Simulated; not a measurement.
Geometry optimisation, RKS PBE0-D4/def2-SVP.

Input file:

```yaml
crystal:
  periodic: [false, false, false]
  atoms:
    - { symbol: Zr, position_ang: [0.0, 0.0, 0.0] }
    - { symbol: O, position_ang: [0.0, 0.0, 2.42] }
    - { symbol: H, position_ang: [-0.9095, -0.2814, 2.7571] }
    - { symbol: "N", position_ang: [2.084, 0.0, -0.7359] }
    - { symbol: H, position_ang: [2.5823, -0.918, -0.9166] }
    - { symbol: H, position_ang: [2.5853, 0.918, -0.9082] }
    - { symbol: "N", position_ang: [-1.0409, 1.8034, -0.7359] }
    - { symbol: H, position_ang: [-2.061, 1.7482, -1.0186] }
    - { symbol: H, position_ang: [-0.5204, 2.7241, -0.8065] }
    - { symbol: F, position_ang: [-0.9326, -1.6157, -0.6593] }
    - { symbol: S, position_ang: [1.4875, -2.2588, 0.8987] }
    - { symbol: H, position_ang: [0.7024, -3.4121, 0.7815] }
    - { symbol: H, position_ang: [0.7562, -1.1483, 2.1622] }
basis:
  gaussian: { orbitals: def2-SVP }
hamiltonian:
  xc: pbe0
  dispersion: d4
relax:
  f_tol: 0.15
  max_steps: 25
  restrain:
    - { distance: [0, 10], at: 2.55, k: 30.0 }
    - { distance: [12, 1], at: 1.01, k: 30.0 }
    - { distance: [0, 1], at: 3.27, k: 30.0 }
    - { distance: [12, 10], at: 2.6, k: 30.0 }
```

Command:

```bash
$ dft run input.yaml --threads 4 --pin off --max-ram 5120MiB --backend cpu --events-out ev --progress --plain --runs-dir out
```

Task: Where does it end, and by what steps?

Result: The run ended unconverged. The restraints hold the end off the free minimum; the threshold counts their pulls, which the force column leaves out. Restrained pairs: Zr1–S11 (2.85 → 2.54 Å), O2–H13 (1.40 → 0.99 Å), Zr1–O2 (2.42 → 3.26 Å), S11–H13 (1.83 → 2.60 Å). After 24 steps the energy has fallen by 2.679 eV (the restraints' own energy left out); F10 moved furthest, 2.07 Å.

```csv
step,energy less start (eV),largest force component (eV/Å),accepted
0,0.0000,2.132,yes
1,-0.3675,2.465,yes
2,-0.7273,1.620,yes
3,-1.0964,0.859,yes
4,-1.4929,0.943,yes
5,-1.7516,1.862,yes
6,-1.9520,1.623,yes
7,-2.1210,0.866,yes
8,-2.1968,0.849,yes
9,-2.2591,0.642,yes
10,-2.3202,0.595,yes
11,-2.3629,0.724,yes
12,-2.4030,0.740,yes
13,-2.4250,0.748,yes
14,-2.4331,0.972,yes
15,-2.4739,0.745,yes
16,-2.4957,0.740,yes
17,-2.5213,0.787,yes
18,-2.5413,0.928,yes
19,-2.5603,1.043,yes
20,-2.5898,0.827,yes
21,-2.6258,0.781,yes
22,-2.6417,0.809,yes
23,-2.6438,1.147,yes
24,-2.6788,0.797,yes
```

```xyz
13
Properties=species:S:1:pos:R:3
Zr 0.279 -0.681 -0.800
O 0.862 0.664 2.111
H 0.170 0.867 2.758
N 2.083 0.207 -0.721
H 2.856 0.064 -1.374
H 2.362 0.884 -0.009
N -1.216 0.567 -0.266
H -2.138 0.724 -0.670
H -1.052 1.238 0.484
F -0.051 -1.442 -2.519
S 0.483 -2.542 0.919
H -0.847 -2.672 1.144
H 0.944 -0.319 2.182
```

Run time: 70 s on 4 threads of Arm Neoverse V2, with other jobs on the host, peak memory 0.42 GiB.
